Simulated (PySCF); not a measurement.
**Ionisation energy of Rf¹⁰²⁺ by level of theory**

Rf¹⁰²⁺ 1s2 (1S) → Rf¹⁰³⁺ 1s1 (2S), as a difference of total energies. All numbers are calculated (PySCF 2.14, the spin-free X2C one-electron Hamiltonian (Gaussian nucleus), in an uncontracted even-tempered set (16 s from 430 bohr⁻², ratio 2.2; 7 p from 650 bohr⁻², ratio 2.4; 4 d from 1900 bohr⁻², ratio 2.4; 3 f from 2900 bohr⁻², ratio 2.4; 3 g from 4400 bohr⁻², ratio 2.4)). Correlated levels: nothing frozen; virtual orbitals above 40 to 60 times the deepest correlated orbital energy dropped. The calculations carry no spin-orbit coupling.

| method | ionisation energy (eV) |
| --- | --- |
| UHF | 174890.8 |
| MP2 (all electrons) | 174894.3 |
| SCS-MP2 (all electrons) | 174895.0 |
| CCSD (all electrons) | 174894.3 |

How much does correlation contribute at MP2 (all electrons)?

174894.3 − (174890.8) = 3.5 eV, measured against UHF.

For this ion Breit and QED terms and the two-electron picture change, all absent here, outweigh the differences among the correlated methods.

With two correlated electrons CCSD is exact in that space.

For comparison: 174265 ± 9 eV (theoretical estimate listed by NIST; NIST Atomic Spectra Database, ionization energies).
